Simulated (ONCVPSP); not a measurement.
# Logarithmic derivatives: Po (Z = 84), ONCV

Po (Z = 84), optimised norm-conserving Vanderbilt (ONCV), made with ONCVPSP 4.0.1 (PBE, fully relativistic). Core [Xe] 4f14, reference 5d10 6s2 6p4. Waves: 6s: rc 1.60 bohr, ncon 3, nbas 8, qcut 3.4 1/bohr, 1 projector; 6p: rc 2.50 bohr, ncon 4, nbas 8, qcut 2.8 1/bohr, 2 projectors, debl 3.6 Ha; 5d: rc 1.75 bohr, ncon 4, nbas 9, qcut 8 1/bohr, 2 projectors, debl 2.1 Ha. Local part: polynomial inside 1.35 bohr (lpopt 5, dvloc0 6 Ha). Core correction: none.

Open shells are filled in proportion to 2j + 1.

The phase is arctan(r·R′/R) of the radial function R(r), unwrapped; energies in Ha, scanned from -3 to 5 Ha. A pole is an energy at which the radial function vanishes at the test radius. The pseudo phase is shifted by a multiple of π to meet the all-electron one at the reference energy, and phase errors are pseudo minus all-electron; the curves can meet again beyond the range given. Levels narrower than the energy grid can be missing from the lists of poles.

```json
{"channel": "s", "radius (bohr)": "1.62", "reference energy (Ha)": "-0.62", "poles, all-electron": "4.19", "poles, pseudo": "-1.85, 3.21", "unbroken range about the reference energy with phases within 0.05 rad": "-1.4 to 3.1", "phase error 1 Ha above the reference energy (rad)": "-0.005"}
{"channel": "p3/2", "radius (bohr)": "2.54", "reference energy (Ha)": "-0.18", "poles, all-electron": "0.98", "poles, pseudo": "0.96, 3.91", "unbroken range about the reference energy with phases within 0.05 rad": "below 2.7", "phase error 1 Ha above the reference energy (rad)": "-0.003"}
{"channel": "p1/2", "radius (bohr)": "2.54", "reference energy (Ha)": "-0.27", "poles, all-electron": "0.59", "poles, pseudo": "0.59, 4.36", "unbroken range about the reference energy with phases within 0.05 rad": "below 2.2", "phase error 1 Ha above the reference energy (rad)": "-0.003"}
{"channel": "d5/2", "radius (bohr)": "1.77", "reference energy (Ha)": "-1.16", "poles, all-electron": "-0.61", "poles, pseudo": "-0.61", "unbroken range about the reference energy with phases within 0.05 rad": "the whole range", "phase error 1 Ha above the reference energy (rad)": "-0.000"}
{"channel": "d3/2", "radius (bohr)": "1.77", "reference energy (Ha)": "-1.29", "poles, all-electron": "-0.80", "poles, pseudo": "-0.80", "unbroken range about the reference energy with phases within 0.05 rad": "the whole range", "phase error 1 Ha above the reference energy (rad)": "-0.000"}
```

Note: ghosts flagged at negative energy: s at -50.9 eV; GHOST(+) flagged for p3/2 at 107.4 eV, p1/2 at 120.9 eV. A true bound ghost makes a file unfit for plane-wave use.

Phases in the p1/2 channel:

```csv
E (Ha),all-electron,pseudo
-2.98,1.355,1.354
-2.76,1.342,1.341
-2.54,1.326,1.325
-2.32,1.307,1.306
-2.10,1.283,1.282
-1.88,1.252,1.250
-1.66,1.210,1.208
-1.44,1.149,1.147
-1.22,1.052,1.049
-1.00,0.878,0.874
-0.78,0.504,0.500
-0.56,-0.256,-0.259
-0.34,-0.931,-0.931
-0.12,-1.242,-1.243
0.10,-1.397,-1.398
0.32,-1.490,-1.492
0.54,-1.556,-1.558
0.76,-1.610,-1.613
0.98,-1.659,-1.663
1.20,-1.710,-1.715
1.42,-1.769,-1.777
1.64,-1.848,-1.860
1.86,-1.970,-1.990
2.08,-2.198,-2.236
2.30,-2.715,-2.787
2.52,-3.569,-3.622
2.74,-4.089,-4.104
2.96,-4.316,-4.320
3.18,-4.434,-4.434
3.40,-4.505,-4.505
3.62,-4.553,-4.555
3.84,-4.589,-4.593
4.06,-4.617,-4.628
4.28,-4.640,-4.674
4.50,-4.659,-6.760
4.72,-4.676,-7.758
4.94,-4.692,-7.794
```

The phases are scanned on a grid, which can step over a narrow ghost, so a range of agreement may be shorter than given.

Time and hardware: the ONCVPSP run behind this took 5.5 s on one thread (processor not recorded).
